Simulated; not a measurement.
A nudged elastic band was laid between two geometries of CH$_{2}$FOSi (6 atoms, charge 0, multiplicity 2).

All numbers below come from UKS CAM-B3LYP-D4/cc-pVDZ.

```yaml
movable_images: 7
climbing_image: yes
spring: 5.0 eV/Å²
optimiser: quadratic models (default)
start_path: through a guess of the saddle point
force_threshold: 0.05 eV/Å
iteration_limit: 60
end_points: relaxed
```

Image 0:

```xyz
6
Properties=species:S:1:pos:R:3
O -0.080 1.186 -1.461
C -0.572 0.398 -0.691
Si 0.265 -0.131 0.957
F 1.872 0.203 0.905
H -1.586 -0.048 -0.884
H 0.102 -1.607 1.173
```

Image 8:

```xyz
6
Properties=species:S:1:pos:R:3
O 0.116 -0.440 -1.094
C -0.672 0.229 -0.258
Si -0.112 0.577 1.491
F 1.359 -0.232 1.178
H -1.620 0.512 -0.734
H 0.930 -0.647 -0.583
```

(1) Which bonds break or form, and what moves?

(2) Give the energies along the band, and the barrier.

(3) What is the geometry of the highest image?

Answers

(1) Bonds broken: Si3–H6. Bonds formed: O1–H6.

(2) The run converged. The highest image is number 5 of 0 to 8, 240.7 kJ/mol above the first end and 247.3 kJ/mol above the last; the last end lies 6.6 kJ/mol below the first. The profile has 2 maxima (images 3, 5) with wells between them (image 4): this band takes more than one step, which may be the mechanism or a detour left from its start path. Neighbouring images differ by up to 1.5 eV, so the band resolves the path poorly. A vibrational analysis at the climbing image gives one clearly imaginary mode, 1936i cm⁻¹: a first-order saddle point.

```json
{"image": "0", "path coordinate (Å)": "0.00", "energy (kJ/mol)": "0.0", "Si3–H6 (Å)": "1.50", "O1–H6 (Å)": "3.84"}
{"image": "1", "path coordinate (Å)": "0.62", "energy (kJ/mol)": "13.8", "Si3–H6 (Å)": "1.50", "O1–H6 (Å)": "3.35"}
{"image": "2", "path coordinate (Å)": "1.24", "energy (kJ/mol)": "84.3", "Si3–H6 (Å)": "1.56", "O1–H6 (Å)": "2.66"}
{"image": "3", "path coordinate (Å)": "1.86", "energy (kJ/mol)": "94.3", "Si3–H6 (Å)": "1.80", "O1–H6 (Å)": "2.15"}
{"image": "4", "path coordinate (Å)": "2.48", "energy (kJ/mol)": "92.6", "Si3–H6 (Å)": "2.23", "O1–H6 (Å)": "1.94"}
{"image": "5", "path coordinate (Å)": "3.11", "energy (kJ/mol)": "240.7", "Si3–H6 (Å)": "2.45", "O1–H6 (Å)": "1.27"}
{"image": "6", "path coordinate (Å)": "3.57", "energy (kJ/mol)": "97.0", "Si3–H6 (Å)": "2.71", "O1–H6 (Å)": "0.98"}
{"image": "7", "path coordinate (Å)": "4.03", "energy (kJ/mol)": "17.4", "Si3–H6 (Å)": "2.78", "O1–H6 (Å)": "0.97"}
{"image": "8", "path coordinate (Å)": "4.49", "energy (kJ/mol)": "-6.6", "Si3–H6 (Å)": "2.62", "O1–H6 (Å)": "0.98"}
```

(3) 
```xyz
6
Properties=species:S:1:pos:R:3
O 0.212 0.211 -1.369
C -0.560 0.082 -0.244
Si 0.119 0.273 1.533
F 1.728 0.175 1.145
H -1.656 0.096 -0.413
H 0.156 -0.838 -0.652
```

The run took 4.3 min on 2 threads of Arm Neoverse V2, on a shared host, peak memory 0.19 GiB.
